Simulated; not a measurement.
The numbers below are computed, except where a source is named.
Co+, configuration [Ne] 3s1 3p6 3d8 4p1 (not the ground configuration). Code: a radial shooting solver on a logarithmic mesh with Libxc functionals. Model: scalar-relativistic Kohn-Sham, PBE, spin-polarised, spherical densities, finite nucleus; open shells are filled with parallel spins first; Fermi nuclear charge, rms radius 3.7875 fm.

Normalised radial functions P(r) = r R(r), r in bohr:

| r | 3s up | 3p up | 3p down |
|---|---|---|---|
| 0.0037 | 0.1138 | 0.0032 | 0.0032 |
| 0.004856 | 0.1438 | 0.0054 | 0.0054 |
| 0.006425 | 0.1810 | 0.0091 | 0.0090 |
| 0.008434 | 0.2230 | 0.0150 | 0.0149 |
| 0.01107 | 0.2694 | 0.0247 | 0.0245 |
| 0.01465 | 0.3182 | 0.0408 | 0.0404 |
| 0.01923 | 0.3598 | 0.0654 | 0.0649 |
| 0.02544 | 0.3851 | 0.1046 | 0.1038 |
| 0.03339 | 0.3763 | 0.1609 | 0.1596 |
| 0.04383 | 0.3147 | 0.2396 | 0.2377 |
| 0.05799 | 0.1769 | 0.3448 | 0.3422 |
| 0.07612 | -0.0358 | 0.4628 | 0.4592 |
| 0.1007 | -0.3110 | 0.5751 | 0.5705 |
| 0.1322 | -0.5617 | 0.6293 | 0.6241 |
| 0.1735 | -0.6792 | 0.5660 | 0.5607 |
| 0.2296 | -0.5318 | 0.3180 | 0.3141 |
| 0.3013 | -0.0830 | -0.1055 | -0.1067 |
| 0.3955 | 0.5468 | -0.6181 | -0.6150 |
| 0.5233 | 1.0987 | -1.0513 | -1.0438 |
| 0.6869 | 1.2717 | -1.1986 | -1.1919 |
| 0.9089 | 1.0350 | -1.0258 | -1.0257 |
| 1.193 | 0.6172 | -0.6780 | -0.6850 |
| 1.566 | 0.2644 | -0.3411 | -0.3501 |
| 2.072 | 0.0739 | -0.1211 | -0.1271 |
| 2.72 | 0.0133 | -0.0300 | -0.0323 |
| 3.57 | 0.0013 | -0.0045 | -0.0051 |
| 4.723 | 0.0001 | -0.0003 | -0.0004 |
| 6.2 | 0.0000 | 0.0000 | 0.0000 |
| 8.203 | 0.0000 | 0.0000 | 0.0000 |
| 10.77 | 0.0000 | 0.0000 | 0.0000 |

3s up: eigenvalue -115.77 eV, 2 radial nodes at r = 0.0731, 0.313 bohr, <r> = 0.771 bohr, 90 % of the charge inside 1.15 bohr. 3p up: eigenvalue -78.909 eV, 1 radial node at r = 0.284 bohr, <r> = 0.811 bohr, 90 % of the charge inside 1.25 bohr. 3p down: eigenvalue -75.039 eV, 1 radial node at r = 0.284 bohr, <r> = 0.817 bohr, 90 % of the charge inside 1.26 bohr.

Cost: the calculation behind this needed 0.23 s of wall time on one thread (processor not recorded).
